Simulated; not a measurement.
Task: Coulomb parameter of the 6d shell of the bohrium ion Bh3+ in the model configuration [Rn] 5f14 6d3 7s1, as a second difference U = [E(n + 0.5) + E(n - 0.5) - 2 E(n)] / (0.5)^2 with all orbitals relaxed. "Bare": the charge of the atom changes with n. "Screened": the 7s shell takes up the change at fixed total charge, which measures U(6d,6d) + U(7s,7s) - 2 U(6d,7s). Calculated with a radial shooting solver on a logarithmic mesh with Libxc functionals: Dirac Kohn-Sham, PBE, spin-unpolarised, spherical densities, finite nucleus; open shells are shared between the two j in proportion to 2j + 1; Fermi nuclear charge, rms radius 5.97 fm (estimated from 0.836 A^(1/3) + 0.57 fm). Estimate both.

Result: U(bare) = 11.081 eV, U(screened by 7s) = 0.451 eV.

Timing: 5 timed runs behind this took 0.17 to 0.18 s of wall time each (median 0.18 s), on one thread (processor not recorded).
